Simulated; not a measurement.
Relative stability

Two relaxed structures of CH₃NSSi, closed shell (PBE0-D4/def2-TZVP; forces vanish, vibrations not checked).

A:

```
7
angstrom
N -0.4355 -1.9196 1.2942
C 0.0024 -0.9907 0.7103
Si 0.6866 0.6068 0.1024
S -0.9987 1.3725 -1.0227
H 1.6550 0.0086 -0.8721
H -0.6100 -2.1784 2.2534
H -1.0462 0.4544 -2.0031
```

B:

```
7
angstrom
N -0.6579 0.2180 -0.5576
C -0.4656 -0.7960 0.3065
Si 0.8346 0.5193 0.2634
S -1.2332 -2.1449 0.7443
H 2.0786 0.4028 -0.5295
H 0.8685 1.6560 1.2103
H -1.4277 0.3640 -1.1980
```

Program: an electronic-structure code. Basis: def2-TZVPP. Cores are frozen in the correlated methods. B3LYP uses VWN-RPA correlation.

Question: Which structure is lower at CCSD(T), and by how much? (Judge from chemistry; the value comes from the calculation.)

Answer: The calculation gives: B, by 22.9 kJ/mol (electronic energy, against the other). By their contacts, A is CH₃NSSi ([NH][C][SiH][SH]) and B is CH₃NSSi ([S][C]1[NH][SiH2]1).

All methods give the same order:

```tsv
method	E(B) − E(A) (kJ/mol)
PBE-D4	-19.7
r2SCAN-D4	-26.8
PBE0-D4	-31.8
B3LYP-D4	-18.3
wB97M-V	-27.9
HF	-29.1
MP2	-40.2
CCSD	-25.6
CCSD(T)	-22.9
```

T1 diagnostic: at most 0.021. The restricted Hartree–Fock reference is unstable towards an unrestricted one at one or more of these structures.

Labels in which every atom is bracketed show which atoms are joined, not bond orders.

For scale, one of the runs: CCSD(T)/def2-TZVPP, 188 basis functions, launched by `dft run in.yaml --threads 2 --pin off --events-out ev --progress --plain --max-ram 4352MiB`. Time: 30 s of wall clock on 2 CPU threads of an Intel Xeon Platinum 8488C; the host was shared. Peak host memory: 1.9 GiB.
